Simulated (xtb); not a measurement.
xtb was given this input:
```
$ xtb mol.xyz --gfn 0 --gbsa acetonitrile --json

# file mol.xyz
9

O      1.41469782    -0.49779905    -1.06169565
S      0.80886675     0.30104012     0.16311669
O      1.27034678    -0.28302073     1.37173556
O      0.90598970     1.68891681    -0.07270317
C     -0.97345522    -0.20872619    -0.06496558
F     -1.73274043     0.25154402     0.91428660
F     -1.43423367     0.23041401    -1.22337302
F     -1.01685156    -1.53813106    -0.06070275
H      1.82502020    -1.32350365    -0.79066498
```

Problem. What does this run give for the total energy, partial charges in atom order, HOMO-LUMO gap?

Solution. 
* **total energy**: -27.268838 Ha
* **partial charges in atom order**: O1 -0.57, S2 0.90, O3 -0.47, O4 -0.43, C5 0.71, F6 -0.22, F7 -0.22, F8 -0.22, H9 0.53
* **HOMO-LUMO gap**: 5.90 eV
